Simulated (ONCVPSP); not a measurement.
What one change does to a pseudopotential (californium (Cf), ONCV)

* Element: californium (Cf)
* Generator: ONCVPSP 4.0.1
* Type: optimised norm-conserving Vanderbilt (ONCV)
* Functional: LDA (Perdew-Wang 92)
* Relativity: scalar-relativistic
* Frozen core: [Xe] 4f14 5d10
* Valence charge: 20
* Reference configuration: 5f9 6s2 6p6 6d1 7s2
* Partial waves: 6s+7s: rc 2.25 bohr, ncon 5, nbas 9, qcut 6.6 1/bohr, 2 projectors; 6p: rc 1.55 bohr, ncon 4, nbas 7, qcut 4.3 1/bohr, 2 projectors, debl 0.6 Ha; 6d: rc 3.85 bohr, ncon 5, nbas 9, qcut 4.8 1/bohr, 2 projectors, debl 1 Ha; 5f: rc 1.60 bohr, ncon 3, nbas 8, qcut 12.2 1/bohr, 1 projector
* Local potential: polynomial inside 1.55 bohr (lpopt 3, dvloc0 3 Ha)
* Core correction: Teter function fitted to the true core (icmod 2), fcfact 0.65

In the p channel the program set the typed energies aside and used -1.002, 0.250 Ha.

Change: functional PW91. In the p channel the program set the typed energies aside and used -0.998, 0.250 Ha.

Cutoffs: the cutoffs (Ha) at which the residual kinetic energy of the hardest occupied pseudo-wave falls to 1 and 0.1 mHa per electron; they do not see the model core or the augmentation charge, which bear on the density cutoff. Errors are all-electron minus pseudo energies relative to the spin-unpolarised reference configuration.

**Question.** What does the change do?

**Answer.** The potential gets neither clearly harder nor softer (52 Ha and 62 Ha → 52 Ha and 62 Ha); the errors of the 4 common tests hardly move; neither file shows a bound ghost.

| quantity | base | changed |
| --- | --- | --- |
| cutoff, loose | 52 Ha | 52 Ha |
| cutoff, tight | 62 Ha | 62 Ha |
| loose cutoff by channel | s 15 Ha, p 52 Ha, d 5.8 Ha, f 52 Ha | s 15 Ha, p 52 Ha, d 5.9 Ha, f 52 Ha |
| bound ghosts | none | none |
| GHOST(+) flags under 300 eV | none | none |
| error for 5f10 6s2 6p6 6d0 7s2, meV [ΔE -4.91 → -4.95 eV] | -105 | -106 |
| error for 5f10 6s2 6p6 6d0 7s1, meV [ΔE 1.95 → 1.68 eV] | -106 | -107 |
| error for 5f10 6s2 6p6 6d0 7s0, meV [ΔE 14.53 → 14.06 eV] | -106 | -106 |
| error for 5f10 6s2 6p5 6d0 7s2, meV [ΔE 24.40 → 24.17 eV] | -182 | -189 |
| s: phases at 2.28 bohr within 0.05 rad from the reference energy up to (Ha; the scan ends near 5) | to the end of the scan | to the end of the scan |
| p: phases at 1.57 bohr within 0.05 rad from the reference energy up to (Ha; the scan ends near 5) | to the end of the scan | to the end of the scan |
| d: phases at 3.91 bohr within 0.05 rad from the reference energy up to (Ha; the scan ends near 5) | 2.4 | 2.4 |
| f: phases at 1.62 bohr within 0.05 rad from the reference energy up to (Ha; the scan ends near 5) | 1.5 | 1.5 |
| rms error of d²Exc/dni dnj with the model core, mHa | 0.87 | 0.92 |

Timing: of two timed runs behind this, the shorter needed 5.9 s of wall time and the longer 6.7 s, on one thread (processor not recorded).
